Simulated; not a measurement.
Results of a calculation; reference values are marked as such.
Species: the thorium ion Th+. Configuration: [Rn] 6d1 7s2. Code: a radial shooting solver on a logarithmic mesh with Libxc functionals. Model: scalar-relativistic Kohn-Sham, r2SCAN, spin-polarised, spherical densities, finite nucleus; open shells are filled with parallel spins first (spin-orbit coupling, left out, can overturn this in heavy ions); meta-GGA in the generalised Kohn-Sham scheme; Fermi nuclear charge, rms radius 5.7848 fm.

Unscreened Slater integrals over Kohn-Sham orbitals (hartree). They are taken over the spin-up orbitals.

F0(6d,6d): 0.31829
F2(6d,6d): 0.16830
F4(6d,6d): 0.11209
F0(6d,7s): 0.26922
G2(6d,7s): 0.098354
F0(6d,6p): 0.37188
F2(6d,6p): 0.17470
G1(6d,6p): 0.18690
G3(6d,6p): 0.11745
F0(6d,6s): 0.38715
G2(6d,6s): 0.092620
F0(7s,7s): 0.24319
F0(7s,6p): 0.29433
G1(7s,6p): 0.030653
F0(7s,6s): 0.30179
G0(7s,6s): 0.014146
F0(6p,6p): 0.48037
F2(6p,6p): 0.26283
F0(6p,6s): 0.52191
G1(6p,6s): 0.32907
F0(6s,6s): 0.58212

Derived for the open shells (J is the average intra-shell exchange parameter used in DFT+U). 6d: Racah B = F2/49 - 5 F4/441 = 0.002164 hartree, C = 35 F4/441 = 0.008896 hartree, C/B = 4.11, F4/F2 = 0.666, J = (F2 + F4)/14 = 0.02003 hartree.

Timing: the run behind this took 0.33 s (wall time) on one thread (processor not recorded).
